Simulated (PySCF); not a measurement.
**[RuCp(CO)2(H2O)]+: computed shieldings and shifts**

[RuCp(CO)2(H2O)]+, [C7H7O3Ru]+, point group Cs.

Cartesian coordinates in Å; atom numbers follow the order of the lines, from 1:
```xyz
18

Ru    0.0751    0.0738   -0.4797
C    -1.1803   -0.1397    1.3632
C    -0.5360    1.1165    1.3940
C     0.8837    0.8957    1.3599
C     1.0963   -0.5250    1.4102
C    -0.1630   -1.1626    1.3734
H    -2.2568   -0.3086    1.3553
H    -1.0279    2.0897    1.4046
H     1.6542    1.6638    1.4148
H     2.0666   -1.0220    1.4351
H    -0.3380   -2.2382    1.3741
C     1.6323   -0.2704   -1.4967
O     2.6125   -0.4537   -2.0433
C    -0.2646    1.6208   -1.5131
O    -0.4457    2.5958   -2.0697
O    -1.1940   -1.2066   -1.7093
H    -0.7898   -1.9068   -2.2379
H    -1.8810   -0.8056   -2.2572
```

Total charge +1.

GIAO calculations in PySCF on the PBE0-D3(BJ)/def2-SVP structure: isolated species, scalar relativity only through the core potential, equivalent atoms averaged; basis pcSseg-1 (def2-TZVP on Ru).

Question: Give the isotropic shieldings (ppm) with PBE0, wB97X-D.

Answer: 
```json
{"atoms": "O13/O15", "environment": "oxygen bonded to C", "PBE0": "-113.0", "wB97X-D": "-117.5"}
{"atoms": "O16", "environment": "oxygen bonded to Ru, 2 H", "PBE0": "438.6", "wB97X-D": "441.1"}
{"atoms": "C12/C14", "environment": "carbon bonded to O, Ru", "PBE0": "-32.7", "wB97X-D": "-35.8"}
{"atoms": "C2/C3/C4/C5/C6", "environment": "carbon bonded to 2 C, Ru, H", "PBE0": "90.8", "wB97X-D": "91.4"}
{"atoms": "H7/H8/H9/H10/H11", "environment": "hydrogen on a carbon bonded to 2 C, Ru", "PBE0": "25.81", "wB97X-D": "25.98"}
{"atoms": "H17/H18", "environment": "hydrogen on an oxygen bonded to Ru", "PBE0": "30.79", "wB97X-D": "30.94"}
{"atoms": "HOMO–LUMO gap (eV)", "environment": "–", "PBE0": "5.24", "wB97X-D": "8.84"}
```

Question: And the chemical shifts, against references computed in the same way?

Answer: 
```tsv
atoms	nucleus, reference	PBE0	wB97X-D
O13/O15	¹⁷O, H2O	447.6	450.7
O16	¹⁷O, H2O	-104.0	-107.9
C12/C14	¹³C, TMS	217.1	220.3
C2/C3/C4/C5/C6	¹³C, TMS	93.6	93.1
H7/H8/H9/H10/H11	¹H, TMS	5.45	5.40
H17/H18	¹H, TMS	0.47	0.44
```

Question: Which part of the shielding of O13/O15 depends on the functional?

Answer: Diamagnetic: PBE0 400, wB97X-D 401 ppm; paramagnetic: PBE0 -513, wB97X-D -518 ppm. The diamagnetic part, set mainly by inner electrons, hardly moves; the paramagnetic part goes with low-lying magnetically allowed excitations and carries the spread.

Ru is described by an effective core potential, so it has no shielding of its own here; spin–orbit effects on the atoms bonded to it, which can be large, are absent, and the values of these neighbours are rough. The averaged C atoms aren't alike in the static structure (σ from 82 to 120 ppm); the average presumes fast exchange among these sites. Unscaled 17O shifts of doubly bonded oxygen tend to come out too high, by tens of ppm or more. Experimental scales use liquid or dissolved standards, which lie at an offset from isolated H2O (liquid H2O: subtract about 36 ppm).

Wall times with 18 atoms in the input: PBE0/pcSseg-1 Ru:def2-TZVP NMR shielding, 87 s; wB97X-D/pcSseg-1 Ru:def2-TZVP NMR shielding, 96 s. They ran on one thread of Arm Neoverse V2. The times give a sense of scale, and aren't a controlled comparison. The hosts were shared with other jobs.
